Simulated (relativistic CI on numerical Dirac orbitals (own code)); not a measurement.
# Lv XLIX: q coefficients and field-shift factors

Method of calculation: Dirac-Coulomb-Breit CI, orbitals from a KLI potential per configuration, derivatives by finite differences, unscaled Slater integrals, QED left out (own radial code, finite nucleus).

CI space (outside the closed core [Kr] 4d10 4f14): 5s²5p⁶, 5s²5p⁵5d, 5s²5p⁵5f, 5s5p⁶5d, 5s5p⁶5f, 5p⁶5d², 5p⁵5d³, 5p⁵5d²5f. Double excitations out of closed p, d and f shells are left out; levels of such configurations are missing from the list, as are those of other unlisted configurations, and high levels can miss mixing partners.

With x = (α/α₀)² − 1 an excitation energy changes as ω = ω₀ + qx; K = 2q/ω₀ is the relative enhancement. Terms are leading LS components, so labels can repeat. The field-shift factor is F = δν/δ⟨r²⟩ for the transition from the lowest level.

Lowest level 5s²5p⁶ ¹S0.

| Level | ω₀ (cm⁻¹) | q (cm⁻¹) | K | F (GHz/fm²) |
| --- | --- | --- | --- | --- |
| 5s²5p⁵5d ³P°0 | 1411353 | 108600 | 0.154 | 419 |
| 5s²5p⁵5d ³P°1 | 1457517 | 119000 | 0.163 | 428 |
| 5s²5p⁵5d ³F°3 | 1471143 | 111300 | 0.151 | 410 |
| 5s²5p⁵5d ³D°2 | 1481027 | 111100 | 0.15 | 421 |
| 5s²5p⁵5d ³F°4 | 1865619 | 545600 | 0.585 | 625 |
| 5s²5p⁵5d ¹D°2 | 1884577 | 544700 | 0.578 | 645 |
| 5s²5p⁵5d ³D°3 | 1924653 | 543500 | 0.565 | 653 |
| 5s²5p⁵5d ¹P°1 | 2070790 | 556700 | 0.538 | 598 |
| 5s²5p⁵5f ³D1 | 3722849 | 572500 | 0.308 | 739 |
| 5s²5p⁵5f ³D2 | 3766312 | 567800 | 0.302 | 901 |
| 5s²5p⁵5f ³G4 | 3770519 | 541500 | 0.287 | 1080 |
| 5s²5p⁵5f ³F3 | 3791298 | 543600 | 0.287 | 1070 |
| 5s²5p⁵5f ³G5 | 3868137 | 644700 | 0.333 | 1160 |
| 5s²5p⁵5f ¹F3 | 3889912 | 655300 | 0.337 | 1060 |
| 5s²5p⁵5f ³F4 | 3919120 | 644600 | 0.329 | 1170 |
| 5s²5p⁵5f ¹D2 | 3945384 | 644800 | 0.327 | 1100 |
| 5s²5p⁵5d ³F°2 | 4148038 | 5.149e+06 | 2.48 | -13000 |
| 5s²5p⁵5d ³D°1 | 4274324 | 5.073e+06 | 2.37 | -12800 |
| 5s²5p⁵5d ³P°2 | 4577937 | 5.588e+06 | 2.44 | -12800 |
| 5s²5p⁵5d ³F°3 | 4594043 | 5.576e+06 | 2.43 | -12800 |
| 5s5p⁶5d ³D1 | 5250182 | 5.254e+06 | 2 | -50700 |
| 5s5p⁶5d ³D2 | 5272518 | 5.26e+06 | 2 | -50600 |
| 5s5p⁶5d ³D3 | 5662497 | 5.713e+06 | 2.02 | -50300 |

At this charge energies of transitions that change n are usually good to better than 1 %, and those within a shell (Δn = 0) to a few per cent.
